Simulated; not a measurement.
C13H17FTi (`C[C@@]12[C@H]3[C@H]4[C@H]5[C@@H]1[Ti]45321678([CH3])([F])[C@@H]2[C@H]1[C@H]6[C@@]7(C)[C@@H]28`), 32 atoms. Charge 0, multiplicity 1. Correlated methods include outer-core shells of Ti, which these sets cover unevenly. Scalar relativity is left out up to krypton. All runs use 11 threads of an AMD EPYC 7R13 on a shared host and a whole NVIDIA H100 80 GB. Correlated methods freeze the cores.

How many basis functions does each run have, and how long does it take? direct RPA on PBE orbitals/def2-TZVPP energy; RKS r2SCAN-D4/def2-TZVPP energy and forces; RKS PBE0-D4/def2-TZVPP energy; RKS ωB97M-V/def2-QZVPP energy; RKS ωB97M-V/def2-SVP energy; RHF-MP2/def2-QZVPP energy; RKS PBE0-D4/def2-TZVP relaxation (17 steps); RHF-CCSD(T)/def2-SVP energy; RKS PBE0-D4/def2-QZVPP energy; RKS PBE0-D4/def2-SVP energy; RKS revPBE-D4/def2-TZVPP energy; RKS LC-ωPBE/def2-TZVPP energy. (Estimate.)

Computed: Other jobs shared the machine, so times are rough.

```csv
level,job,functions,wall time,peak host memory (GiB)
RKS PBE0-D4/def2-SVP,energy,312,2.6 s,2.5
RKS revPBE-D4/def2-TZVPP,energy,736,4.2 s,1.3
RKS ωB97M-V/def2-SVP,energy,312,4.5 s,2.5
RKS PBE0-D4/def2-TZVPP,energy,736,4.6 s,1.4
RKS LC-ωPBE/def2-TZVPP,energy,736,5.5 s,2.5
RKS r2SCAN-D4/def2-TZVPP,energy and forces,736,6 s,1.3
RKS PBE0-D4/def2-QZVPP,energy,1401,9.1 s,2.5
direct RPA on PBE orbitals/def2-TZVPP,energy,736,12 s,6.6
RKS ωB97M-V/def2-QZVPP,energy,1401,15 s,2.5
RHF-CCSD(T)/def2-SVP,energy,312,15 s,2.5
RHF-MP2/def2-QZVPP,energy,1401,31 s,32
RKS PBE0-D4/def2-TZVP,relaxation (17 steps),581,66 s,1.6
```

LC-ωPBE has ω = 0.4 bohr⁻¹.
